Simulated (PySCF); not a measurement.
CH$_{3}$Si, charge +1, singlet, geometry from GFN2-xTB (a state made from the parent by changing its charge). Base run: PySCF with M062X/6-31+G*.

Input for PySCF:
```python
from pyscf import gto, scf, dft, solvent

mol = gto.Mole()
mol.atom = '''
    C    -1.13793229    0.13191683    0.00671809
    Si    0.58655276   -0.06799717   -0.00346287
    H    -1.80853510   -0.70220296    0.19841082
    H    -1.60211491    1.09758865   -0.17827513
    H     2.02650507   -0.23492621   -0.01196402
'''
mol.basis = '6-31+g*'
mol.charge = 1
mol.verbose = 3
mol.build()

mf = dft.RKS(mol)
mf.xc = 'm062x'
mf.kernel()
```

Each row names what was changed in the base input (with any setting that the change needs).

```csv
change,ΔE vs base (kcal/mol),HOMO-LUMO gap (eV)
base,0.000,5.62
model = IEF-PCM; solvent = dichloromethane,-57.27,5.80
model = IEF-PCM; solvent = tetrahydrofuran,[?],5.80
model = IEF-PCM; solvent = water,[?],[?]
model = SS(V)PE; solvent = methanol,[?],5.84
model = COSMO; solvent = methanol,-61.73,5.84
model = C-PCM; solvent = methanol,-62.69,5.84
model = IEF-PCM; solvent = methanol; vdw_scale = 1.0,-77.9,6.04
model = IEF-PCM; solvent = chloroform,-50.68,5.77
model = IEF-PCM; solvent = methanol; lebedev_order = 11,-62.58,5.83
model = IEF-PCM; solvent = methanol; r_probe = 0.5,-50.94,5.73
model = IEF-PCM; solvent = methanol; vdw_scale = 1.4,-53.36,5.73
```

Complete the blanks.


- model = IEF-PCM; solvent = tetrahydrofuran, ΔE vs base (kcal/mol): -55.78
- model = IEF-PCM; solvent = water, ΔE vs base (kcal/mol): -63.8
- model = IEF-PCM; solvent = water, HOMO-LUMO gap (eV): 5.85
- model = SS(V)PE; solvent = methanol, ΔE vs base (kcal/mol): -60.92

The base is the gas phase, so ΔE is the electrostatic part of solvation at a fixed geometry, without cavity and dispersion terms.
